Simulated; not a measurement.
Fl I, configuration [Rn] 5f14 6d10 7s1 7p2 6f1 (a chosen configuration; the ground configuration is not known). Method: Dirac Kohn-Sham, PBEsol, spin-unpolarised, spherical densities, point nucleus; open shells are shared between the two j in proportion to 2j + 1; computed with a radial shooting solver on a logarithmic mesh with Libxc functionals.

Unscreened Slater integrals over Kohn-Sham orbitals (cm^-1). Large and small components are both included.

integral,value
"F0(6f7/2,6f7/2)",11604
"F2(6f7/2,6f7/2)",6668.2
"F4(6f7/2,6f7/2)",4526.9
"F6(6f7/2,6f7/2)",3380.0
"F0(6f7/2,6f5/2)",11605
"F2(6f7/2,6f5/2)",6667.9
"F4(6f7/2,6f5/2)",4526.5
"G2(6f7/2,6f5/2)",6667.9
"G4(6f7/2,6f5/2)",4526.5
"G6(6f7/2,6f5/2)",3379.6
"F0(6f7/2,7p3/2)",14320
"F2(6f7/2,7p3/2)",1162.0
"G2(6f7/2,7p3/2)",178.69
"G4(6f7/2,7p3/2)",114.33
"F0(6f7/2,7p1/2)",14333
"G4(6f7/2,7p1/2)",44.522
"F0(6f5/2,6f5/2)",11606
"F2(6f5/2,6f5/2)",6667.6
"F4(6f5/2,6f5/2)",4526.2
"F0(6f5/2,7p3/2)",14326
"F2(6f5/2,7p3/2)",1164.5
"G2(6f5/2,7p3/2)",180.72
"G4(6f5/2,7p3/2)",115.60
"F0(6f5/2,7p1/2)",14338
"G2(6f5/2,7p1/2)",71.080
"F0(7p3/2,7p3/2)",59723
"F2(7p3/2,7p3/2)",32553
"F0(7p3/2,7p1/2)",66880
"G2(7p3/2,7p1/2)",29903
"F0(7p1/2,7p1/2)",79156

The calculation behind this took 0.39 s (wall time) on one thread of Arm Neoverse N1. The host was shared with other jobs.
